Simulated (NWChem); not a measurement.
System: AlNH6; SMILES of its parts N.[AlH3]

Here is an NWChem input.

```
start job
memory heap 200 mb stack 900 mb global 1100 mb
geometry units angstroms noautoz
  Al     0.000000     0.000000    -0.806235
  H      1.121967     1.121967    -1.063482
  H      0.410669    -1.532636    -1.063482
  H     -1.532636     0.410669    -1.063482
  N      0.000000     0.000000     1.267892
  H     -0.671617    -0.671617     1.643114
  H     -0.245829     0.917446     1.643114
  H      0.917446    -0.245829     1.643114
end
basis spherical
  Al library def2-svp
  H library def2-svp
  N library def2-svp
end
dft
  xc becke88 lyp
  iterations 150
  mulliken
end
task dft energy
```

Output (shortened):

```
             Northwest Computational Chemistry Package (NWChem) 7.3.0
             --------------------------------------------------------

 C3V symmetry detected

                             Geometry "geometry" -> ""
                             -------------------------

 Output coordinates in angstroms (scale by  1.889725989 to convert to a.u.)

  No.       Tag          Charge          X              Y              Z
 ---- ---------------- ---------- -------------- -------------- --------------
    1 Al                  13.0000     0.00000000     0.00000000    -0.81135365
    2 H                    1.0000     1.12196733     1.12196733    -1.06860065
    3 H                    1.0000     0.41066855    -1.53263588    -1.06860065
    4 H                    1.0000    -1.53263588     0.41066855    -1.06860065
    5 N                    7.0000     0.00000000    -0.00000000     1.26277335
    6 H                    1.0000    -0.67161707    -0.67161707     1.63799535
    7 H                    1.0000    -0.24582891     0.91744598     1.63799535
    8 H                    1.0000     0.91744598    -0.24582891     1.63799535

 Effective nuclear repulsion energy (a.u.)      61.7494992416

      Symmetry information
      --------------------

 Group name             C3v
 Group number             17
 Group order               6
 No. of unique centers     4

                                 NWChem DFT Module
                                 -----------------

 Summary of "ao basis" -> "ao basis" (spherical)
 ------------------------------------------------------------------------------
       Tag                 Description            Shells   Functions and Types
 ---------------- ------------------------------  ------  ---------------------
 Al                         def2-svp                 8       18   4s3p1d
 H                          def2-svp                 3        5   2s1p
 N                          def2-svp                 6       14   3s2p1d

      Symmetry analysis of basis
      --------------------------

        a1         22
        a2          2
        e          38

  Rotation of axis

            General Information
            -------------------
          SCF calculation type: DFT
          Wavefunction type:  closed shell.
          No. of atoms     :     8
          No. of electrons :    26
           Alpha electrons :    13
            Beta electrons :    13
          Charge           :     0
          Spin multiplicity:     1
          Use of symmetry is: on ; symmetry adaption is: on
          Maximum number of iterations: 150
          AO basis - number of functions:    62
                     number of shells:    32
          Convergence on energy requested:  1.00D-06
          Convergence on density requested:  1.00D-05
          Convergence on gradient requested:  5.00D-04

              XC Information
              --------------
                    Becke 1988 Exchange Functional  1.000
              Lee-Yang-Parr Correlation Functional  1.000

             Grid Information
             ----------------
          Grid used for XC integration:  medium
          Radial quadrature: Mura-Knowles
          Angular quadrature: Lebedev.
          Tag              B.-S. Rad. Rad. Pts. Rad. Cut. Ang. Pts.
          ---              ---------- --------- --------- ---------
          Al                  1.25       88           9.0       590
          H                   0.35       45          10.0       434
          N                   0.65       49           8.0       434
          Grid pruning is: on
          Number of quadrature shells:   227
          Spatial weights used:  Erf1

      Superposition of Atomic Density Guess
      -------------------------------------

 Sum of atomic energies:        -299.03127285

      Non-variational initial energy
      ------------------------------

 Total energy =    -299.737770
 1-e energy   =    -535.308357
 2-e energy   =     173.821088
 HOMO         =      -0.353025
 LUMO         =       0.035657

      Symmetry analysis of molecular orbitals - initial
      -------------------------------------------------

  Numbering of irreducible representations:

     1 a1          2 a2          3 e

  Orbital symmetries:

     1 a1          2 a1          3 a1          4 e           5 e
     6 a1          7 a1          8 a1          9 e          10 e
    11 a1         12 e          13 e          14 a1         15 a1
    16 e          17 e          18 a1         19 e          20 e
    21 a1         22 e          23 e

     ---------------------------------------------
      Total Density - Mulliken Population Analysis
     ---------------------------------------------

    Atom       Charge   Shell Charges
 -----------   ------   -------------------------------------------------------
    1 Al  13    12.51   2.00  1.99  0.93  0.20  5.93  0.73  0.59  0.12
    2 H    1     1.26   0.73  0.52  0.01
    3 H    1     1.26   0.73  0.52  0.01
    4 H    1     1.26   0.73  0.52  0.01
    5 N    7     7.46   1.99  1.01  0.41  2.47  1.58  0.01
    6 H    1     0.75   0.58  0.12  0.04
    7 H    1     0.75   0.58  0.12  0.04
    8 H    1     0.75   0.58  0.12  0.04

   convergence    iter        energy       DeltaE   RMS-Dens  Diis-err
 ---------------- ----- ----------------- --------- --------- ---------
 d= 0,ls=0.0,diis     1   -300.6131558603 -3.62D+02  8.04D-03  1.94D-01
 d= 0,ls=0.0,diis     2   -300.6352623499 -2.21D-02  1.88D-03  1.50D-02
 d= 0,ls=0.0,diis     3   -300.6362988878 -1.04D-03  9.96D-04  6.88D-03
 d= 0,ls=0.0,diis     4   -300.6369112508 -6.12D-04  3.03D-04  1.15D-03
 d= 0,ls=0.0,diis     5   -300.6370404707 -1.29D-04  5.66D-05  4.58D-06
 d= 0,ls=0.0,diis     6   -300.6370413405 -8.70D-07  1.22D-05  2.98D-07
 d= 0,ls=0.0,diis     7   -300.6370414007 -6.02D-08  6.39D-07  1.64D-09

[...]
```

Level: BLYP/def2-SVP. Geometry: optimised at PBE0/def2-SVP.
